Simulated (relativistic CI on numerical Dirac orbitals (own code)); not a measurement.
## Ca⁷⁺: computed level list

Computed by Dirac-Coulomb-Breit CI, KLI orbitals optimised for each configuration, a model potential for QED, valence Slater integrals scaled by 0.9, P86 correlation estimate, and configurations built on the next ion tied to the tabulated ionisation energy (semi-empirical) (own radial code, finite nucleus).

CI space (outside the closed core [Ne]): 3s2.3p, 3s2.3d, 3s2.4s, 3s2.4p, 3s2.4d, 3s2.5s, 3s2.4f, 3s.3p2, 3p3, 3s.3p.3d, 3p.3d2, 3p2.3d, 3s.3d2, 3p2.4s, 3p2.4p, 3s.3p.4s, 3s.3d.4s, 3s.3d.4p, 3s.3p.4p, 3s2.5p, 3p.3d.4s, 3s.3p.4d, 3s2.5d, 3p.3d.4p. Levels of other configurations are missing.

```tsv
No.	Configuration	Term	J	E (cm⁻¹)	%	Next component (%)	Landé g	Lifetime (s)
41	3s2.4s	2S	1/2	533160	96	2 3p2.4s 2S	2.002	2.07e-11
42	3p2.3d‡	2F	5/2	572027	87	13 3s.3d2 2F	0.858	3.05e-10
43	3p2.3d‡	2F	7/2	573645	86	13 3s.3d2 2F	1.145	2.87e-10
44	3p2.3d‡	4F	3/2	580292	99	1 4D	0.404	1.13e-10
45	3p2.3d‡	4F	5/2	581196	99	1 4D	1.032	1.12e-10
46	3p2.3d‡	4F	7/2	582454	98	1 4D	1.240	1.12e-10
47	3p2.3d‡	4F	9/2	584033	99	1 2G	1.332	1.11e-10
48	3p2.3d‡	2P	3/2	587574	88	6 3s.3d2 2P	1.324	7.68e-11
49	3p2.3d‡	2P	1/2	589602	58	38 4D	0.411	8.12e-11
50	3p2.3d‡	4D	3/2	592002	93	5 2P	1.205	9.17e-11
51	3p2.3d‡	4D	5/2	592288	98	1 4F	1.367	9.33e-11
52	3p2.3d‡	4D	1/2	592645	62	35 2P	0.254	8.41e-11
53	3p2.3d‡	4D	7/2	593285	98	1 4F	1.425	9.38e-11
54	3s2.4p	2P°	1/2	598703	95	2 3p2.4p 2P°	0.666	8.98e-11
55	3s2.4p	2P°	3/2	600113	95	2 3p2.4p 2P°	1.334	9.03e-11
56	3p2.3d‡	2G	7/2	607093	88	12 3s.3d2 2G	0.889	3.22e-10
57	3p2.3d‡	2G	9/2	607533	87	12 3s.3d2 2G	1.113	3.31e-10
58	3p2.3d‡	2D	5/2	621970	78	15 3s.3d2 2D	1.226	3.91e-11
59	3p2.3d‡	2D	3/2	622612	82	16 3s.3d2 2D	0.814	3.95e-11
60	3p2.3d‡	4P	5/2	626924	93	5 2D	1.574	2.54e-11
61	3p2.3d‡	4P	3/2	627690	98	1 2D	1.718	2.47e-11
62	3p2.3d‡	4P	1/2	628170	99	1 2S	2.661	2.45e-11
63	3p2.3d‡	2P	1/2	646769	64	20 3s.3d2 2P	0.856	4.24e-11
64	3p2.3d‡	2P	3/2	647949	68	22 3s.3d2 2P	1.296	4.32e-11
65	3p2.3d‡	2S	1/2	648805	75	11 2P	1.819	4.30e-11
66	3p2.3d‡	2D	3/2	653472	88	5 2P	0.838	6.86e-11
67	3p2.3d‡	2D	5/2	656475	94	3 3s.3d2 2D	1.200	7.23e-11
68	3p2.3d‡	2F	5/2	666334	83	16 3s.3d2 2F	0.858	2.50e-11
69	3p2.3d‡	2F	7/2	667330	84	16 3s.3d2 2F	1.143	2.50e-11
70	3s.3d2‡	4F	3/2	673973	100		0.398	3.22e-11
71	3s.3d2‡	4F	5/2	674056	100		1.028	3.24e-11
72	3s.3d2‡	4F	7/2	674170	100		1.238	3.27e-11
73	3s.3d2‡	4F	9/2	674314	100		1.334	3.31e-11
74	3s.3p.4s‡	4P°	1/2	691321	99	1 3p2.4p 4P°	2.665	2.55e-11
75	3s.3d2‡	4P	1/2	692552	99		2.670	2.48e-11
76	3s.3d2‡	4P	3/2	692605	99		1.735	2.49e-11
77	3s.3d2‡	4P	5/2	692662	99		1.601	2.51e-11
78	3s.3p.4s‡	4P°	3/2	692762	98	1 2P°	1.732	2.55e-11
79	3s.3p.4s‡	4P°	5/2	695454	99	1 3p2.4p 4P°	1.601	2.56e-11
80	3s2.4d	2D	3/2	696061	97	2 3s.3p.4p 2D	0.799	3.59e-11
81	3s2.4d	2D	5/2	696213	97	2 3s.3p.4p 2D	1.200	3.59e-11
82	3p2.3d‡	2D	5/2	704274	97	1 3s2.3d 2D	1.199	2.15e-11
83	3p2.3d‡	2D	3/2	705847	96	2 3s.3d2 2D	0.799	2.15e-11
84	3s.3p.4s‡	2P°	1/2	707351	97	1 3p2.4p 2P°	0.669	1.99e-11
85	3s.3p.4s‡	2P°	3/2	710240	96	1 3p2.4p 2P°	1.336	1.93e-11
86	3s.3d2‡	2D	5/2	725662	79	19 3p2.3d 2D	1.200	2.16e-11
87	3s.3d2‡	2D	3/2	725794	78	20 3p2.3d 2D	0.799	2.15e-11
88	3s.3d2‡	2G	7/2	725863	88	12 3p2.3d 2G	0.888	4.00e-11
89	3s.3d2‡	2G	9/2	725911	88	12 3p2.3d 2G	1.111	3.97e-11
90	3s2.4f	2F°	5/2	742578	98	1 3s.3p.3d 2F°	0.857	9.25e-12
91	3s2.4f	2F°	7/2	742612	98	1 3s.3p.3d 2F°	1.143	9.26e-12
92	3s.3p.4p‡	2P	1/2	753405	57	39 4D	0.405	3.65e-11
93	3s.3p.4p‡	2P	3/2	754769	60	36 4D	1.288	3.60e-11
94	3s.3p.4p‡	4D	1/2	756194	60	37 2P	0.272	4.37e-11
95	3s.3p.4p‡	4D	3/2	756754	63	33 2P	1.257	4.65e-11
96	3s.3p.4p‡	4D	5/2	757696	98	1 4P	1.374	7.41e-11
97	3s.3p.4p‡	4D	7/2	760169	99		1.429	7.37e-11
98	3s.3d2‡	2F	5/2	760440	71	29 3p2.3d 2F	0.857	1.97e-11
99	3s.3d2‡	2F	7/2	760468	71	29 3p2.3d 2F	1.143	1.99e-11
100	3s.3p.4p‡	4P	1/2	763311	66	23 3s.3d2 2S	2.448	3.75e-11
101	3s.3p.4p‡	4P	3/2	764437	82	15 4S	1.766	9.40e-11
102	3s.3d2‡	2S	1/2	764672	52	32 3s.3p.4p 4P	2.212	2.32e-11
103	3s.3p.4s‡	2P°	1/2	765194	94	3 3p.3d.4s 2P°	0.666	1.71e-11
104	3s.3p.4s‡	2P°	3/2	765463	94	2 3p.3d.4s 2P°	1.334	1.76e-11
105	3s.3p.4p‡	4P	5/2	766494	97	1 4D	1.595	9.70e-11
106	3s.3p.4p‡	4S	3/2	767435	83	15 4P	1.953	8.51e-11
107	3s.3p.4p‡	2D	3/2	773198	96	1 3s.3d.4s 2D	0.805	2.94e-11
108	3s.3p.4p‡	2D	5/2	775717	96	1 3s.3d.4s 2D	1.204	2.97e-11
109	3s.3d2‡	2P	1/2	784781	67	28 3p2.3d 2P	0.666	1.48e-11
110	3s.3d2‡	2P	3/2	785092	67	28 3p2.3d 2P	1.334	1.48e-11
```

Energies count from the lowest computed level; ° marks odd parity; lifetimes are radiative, by E1, M1, E2 decay to levels of this space only. ‡ marks configurations that were not tied to measured data.

The mean weight of the leading LS term, summed over parents, in these 70 levels is 87 %, and that of the leading jj configuration (from the same eigenvectors) 58 %, so LS coupling describes them better.

Configurations that consist of the next ion and one excited electron were tied to the tabulated ionisation energy; Rydberg ones are usually within 1,000 to 3,000 cm⁻¹ and the lowest ones within about 6,000 (9,000 in d shells), while levels on excited terms of the next ion carry the error of that term, and the other configurations can be misplaced by 10,000 cm⁻¹ or more. Rates follow the energies as ν³ (E1, M1) or ν⁵ (E2), so rates, branching and lifetimes can be off by large factors.

Time and hardware: the run behind this needed 1.4 s of wall time on one thread (processor not recorded).
